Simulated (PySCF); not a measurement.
Compound: [Mo(NMe)Cl4]-, CH3Cl4MoN (charge -1 and doublet state).
Bonds: Mo1–N2, Mo1–Cl7, Mo1–Cl8, Mo1–Cl9, Mo1–Cl10, N2–C3. Hydrogens: H4, H5, H6 on C3.

Computed, not measured: PBE0-D3(BJ)/def2-SVP geometry optimisation, gas phase, def2 core potentials past Kr (PySCF 2.14.0).

(1) Give the optimised bond lengths and angles.

## Answers

(1) 
```
                    bond  length (bohr)
                  Mo1–N2          3.179
Mo1–Cl7 and 3 like bonds          4.495
                   N2–C3          2.654
     C3–H4, C3–H5, C3–H6          2.087
```

Bonds in one row agree within 0.02 bohr and their mean is given. A selection of angles:
```
      angle  degrees
 N2–Mo1–Cl7    104.2
Cl7–Mo1–Cl8     86.6
Cl7–Mo1–Cl9    152.3
  Mo1–N2–C3    179.6
   N2–C3–H4    110.5
   H4–C3–H5    108.3
```

All 4 Cl–Mo bonds measure 2.378 to 2.380 Å. Mo1 (molybdenum bonded to 4 Cl and N) is square pyramidal (τ5 = (β − α)/60° = 0.01 from the two widest angles, 152.3° and 151.7° (0 for a square pyramid, 1 for a trigonal bipyramid)).

Point group: near Cs, missed by 0.22 Å at most; the miss may be what the optimiser left on a soft mode. No PBE0-D3(BJ)/def2-SVP frequencies stand behind this structure, so it isn't proved a minimum. ⟨S²⟩ = 0.763 (exact for a doublet: 0.75). The geometry's basis has no diffuse functions, a weakness for an anion.

Caution for open-shell metal species: one SCF solution and one stationary point were followed, and a lower state or a bent or distorted shape isn't ruled out.

Cost: the PBE0-D3(BJ)/def2-SVP geometry optimisation behind this (10 atoms in its input) needed 2 min of wall time on one thread (processor not recorded).
